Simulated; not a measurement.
All-electron atom: neutral protactinium in [Rn] 5f2 7s2 6f1 (not the ground configuration). Method: Dirac Kohn-Sham, PBE, spin-unpolarised, spherical densities, finite nucleus; open shells fill j = l - 1/2 first; Fermi nuclear charge, rms radius 5.6995 fm; computed with a radial shooting solver on a logarithmic mesh with Libxc functionals.

Radial electron density D(r) = 4 pi r^2 rho(r):

```
   r/bohr * D(r) (the largest magnitude, 176, reaches the edge; | marks zero)
 0.001635 |            *
 0.001965 |               *
 0.002362 |                  *
 0.002817 |                      *
 0.003386 |                          *
  0.00407 |                               *
 0.004853 |                                   *
 0.005833 |                                       *
 0.007011 |                                         *
 0.008361 |                                           *
  0.01005 |                                           *
  0.01208 |                                         *
  0.01452 |                                       *
  0.01731 |                                      *
  0.02081 |                                      *
  0.02502 |                                         *
  0.02983 |                                               *
  0.03586 |                                                    *
   0.0431 |                                                      *
  0.05139 |                                                    *
  0.06178 |                                              *
  0.07426 |                                           *
  0.08926 |                                              *
   0.1064 |                                                   *
   0.1279 |                                                    *
   0.1538 |                                            *
   0.1834 |                                  *
   0.2204 |                                *
   0.2649 |                                    *
   0.3159 |                                     *
   0.3798 |                             *
   0.4565 |                   *
   0.5487 |             *
   0.6543 |           *
   0.7865 |         *
   0.9453 |      *
    1.127 |    *
    1.355 |   *
    1.629 |  *
    1.942 | *
    2.334 |*
    2.806 |*
    3.373 *
    4.022 *
    4.835 *
    5.811 *
    6.929 *
    8.329 *
    10.01 *
    11.94 *
    14.35 *
    17.25 *
    20.73 *
    24.72 *
    29.72 *
    35.72 *
```

D(r) has 5 maxima, at r = 0.00898, 0.0428, 0.119, 0.296, 15.9 bohr, and minima at 0.0183, 0.0755, 0.212, 8.40 bohr, inside which lie 2.06, 10.91, 30.10, 90.05 electrons.

Time and hardware: the calculation behind this took 0.24 s on one thread (processor not recorded).
